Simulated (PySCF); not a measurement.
Someone meant to run WB97X/6-31G* in PySCF on C₂H₆ClGe (SMILES [CH3][Ge]([CH3])[Cl]), doublet, at a GFN2-xTB geometry.

Here is a job for PySCF.
```python
from pyscf import gto, scf, dft

mol = gto.M(
    atom='''
C    -1.462276   -1.385676   -0.241229
Ge    0.023470   -0.181358    0.511144
C     1.791753   -0.923851   -0.227615
Cl   -0.227278    1.623771   -0.662841
H    -2.441708   -0.973166   -0.024113
H    -1.387759   -2.382265    0.179661
H    -1.317974   -1.427427   -1.316897
H     1.659925   -1.039164   -1.299545
H     2.608376   -0.236180   -0.035796
H     2.014982   -1.885293    0.221440
''',
    basis='6-31g*',
    charge=0,
    spin=1,
    verbose=4,
)

mf = dft.UKS(mol)
mf.xc = 'wb97x'
mf.max_cycle = 3
mf.kernel()
mf.analyze()
```

Output, abridged:

```
spin_pop of  3 Cl 4py       0.00021
spin_pop of  3 Cl 4pz       0.00093
spin_pop of  3 Cl 3dxy     -0.00001
spin_pop of  3 Cl 3dyz     -0.00013
spin_pop of  3 Cl 3dz^2     0.00004
spin_pop of  3 Cl 3dxz      0.00001
spin_pop of  3 Cl 3dx2-y2    0.00001
spin_pop of  4 H 1s       -0.00336
spin_pop of  4 H 2s        0.00004
spin_pop of  5 H 1s       -0.00228
spin_pop of  5 H 2s        0.00010
spin_pop of  6 H 1s        0.01537
spin_pop of  6 H 2s        0.00067
spin_pop of  7 H 1s        0.01551
spin_pop of  7 H 2s        0.00067
spin_pop of  8 H 1s       -0.00338
spin_pop of  8 H 2s        0.00004
spin_pop of  9 H 1s       -0.00244
spin_pop of  9 H 2s        0.00009
 ** Mulliken Spin Density (per atom)  **
spin density of  0 C =      0.12066
spin density of  1 Ge =      0.65262
spin density of  2 C =      0.12070
spin density of  3 Cl =      0.08498
spin density of  4 H =     -0.00332
spin density of  5 H =     -0.00218
spin density of  6 H =      0.01604
spin density of  7 H =      0.01618
spin density of  8 H =     -0.00333
spin density of  9 H =     -0.00235
 ** Mulliken pop alpha/beta on meta-lowdin orthogonal AOs **
 ** Mulliken pop       alpha | beta **
In total            34.00000 | 33.00000
 ** Mulliken atomic charges   ( Nelec_alpha | Nelec_beta ) **
charge of  0C =     -0.47456  (     3.29761      3.17695 )
charge of  1Ge =      0.53331  (    16.05965     15.40704 )
charge of  2C =     -0.47453  (     3.29762      3.17692 )
charge of  3Cl =     -0.31395  (     8.69947      8.61449 )
charge of  4H =      0.12359  (     0.43655      0.43986 )
charge of  5H =      0.11653  (     0.44064      0.44283 )
charge of  6H =      0.12476  (     0.44564      0.42960 )
charge of  7H =      0.12451  (     0.44584      0.42965 )
charge of  8H =      0.12380  (     0.43643      0.43976 )
charge of  9H =      0.11654  (     0.44056      0.44290 )
Dipole moment(X, Y, Z, Debye):  0.37455, -2.66803,  0.68926
```

Task: Diagnose this run.

Result: max_cycle is too small for the SCF. The run doesn't converge: `SCF not converged.`. Mend: leave the default of 50.
```diff
 mf.xc = 'wb97x'
-mf.max_cycle = 3
 mf.kernel()
```
The mended run converges to -2616.75369 Eh.
